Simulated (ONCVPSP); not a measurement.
**Pseudopotential generation for Ra (Z = 88): ONCV, PBE, scalar-relativistic.**

| Property | Result |
| --- | --- |
| Element | radium |
| Generator | ONCVPSP 4.0.1 |
| Type | optimised norm-conserving Vanderbilt (ONCV) |
| Functional | PBE |
| Relativity | scalar-relativistic |
| Frozen core | [Xe] 4f14 5d10 |
| Valence charge | 10 |
| Reference configuration | 6s2 6p6 7s1 (charge +1) |
| Partial waves | 6s+7s: rc 2.80 bohr, ncon 4, nbas 9, qcut 4.1 1/bohr, 3 projectors, debl 1.6 Ha; 6p: rc 2.95 bohr, ncon 4, nbas 8, qcut 4.1 1/bohr, 2 projectors, debl 0.6 Ha; d scattering state at 0.15 Ha: rc 2.60 bohr, ncon 3, nbas 6, qcut 3.2 1/bohr, local |
| Local potential | the d channel |
| Core correction | Teter function, fcfact 3.5, rcfact 1.05 |

In the p channel the program set the typed energies aside and used -0.816, 0.250 Ha. In the d channel the program set the typed energies aside and used 0.050 Ha.

All-electron outer shells of the reference configuration (PBE, scalar-relativistic, ld1.x):

```
shell  level (eV)  outermost node (bohr)  outermost maximum (bohr)
   6s      -40.65                   0.86                      1.53
   6p      -22.20                   0.98                      1.84
   7s       -7.71                   1.98                      3.80
```

Question: Does the generator finish with these settings?

Answer: Yes, a potential is produced and its reference levels are reproduced.

Question: Estimate the cutoffs (Ha) at which the residual kinetic energy of the hardest occupied pseudo-wave falls to 1 and 0.1 mHa per electron.

Answer: 5.6 Ha and 7.2 Ha.

Question: What does a ghost test show?

Answer: No bound ghost flagged; no localised positive-energy state flagged.

Question: Tests: 6s2 6p6 7s2; 6s2 6p6 7s0; 6s2 6p6 7s1.5; 6s2 6p6 7s0 7p2. Which has the largest error in its energy relative to the reference configuration, and how large is it?

Answer: 6s2 6p6 7s0 7p2, with +1.5 meV (all-electron minus pseudo) on -0.64 eV.

Timing: the ONCVPSP run behind this took 4.1 s (wall time) on one thread (processor not recorded).
